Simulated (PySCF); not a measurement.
B(H)3(PH3) (BH6P), SMILES B.P (of its parts, which are bonded in the computed structure), neutral, multiplicity 1.

Geometry optimised at B3LYP-D3(BJ)/def2-TZVP. The isomer is the one that the SMILES or the coordinates give; other isomers of the formula were not compared.

Two levels are set side by side: TDA-PBE/def2-SVPD (PySCF) and TDA-PBE0/def2-SVPD (PySCF). Vertical, same geometry. The lowest singlet is HOMO−1→LUMO 99 % with PBE and HOMO−1→LUMO 99 % with the other functional; states are paired by order. Differences are taken from unrounded values.

```tsv
quantity	TDA-PBE0
lowest singlet excitation (eV)	7.56
lowest triplet excitation (TDA) (eV)	7.25
first bright state (f over 0.05) (eV)	8.13
its oscillator strength	0.08
```

Q: What does TDA-PBE give, and how far is it from TDA-PBE0? (Estimate from the structure and the level; the computed values follow.)

A: 
```csv
quantity,TDA-PBE,TDA-PBE minus TDA-PBE0
lowest singlet excitation (eV),6.67,-0.89
lowest triplet excitation (TDA) (eV),6.54,-0.71
first bright state (f over 0.05) (eV),7.48,-0.64
its oscillator strength,0.05,-0.03
```

A lower first singlet is the usual sign of a functional without exact exchange. Differences between two approximate levels are no errors against the true value.

Rough cost on one machine, each run with all the roots and properties that it gave: TDA-PBE0 against TDA-PBE within a factor of 2.
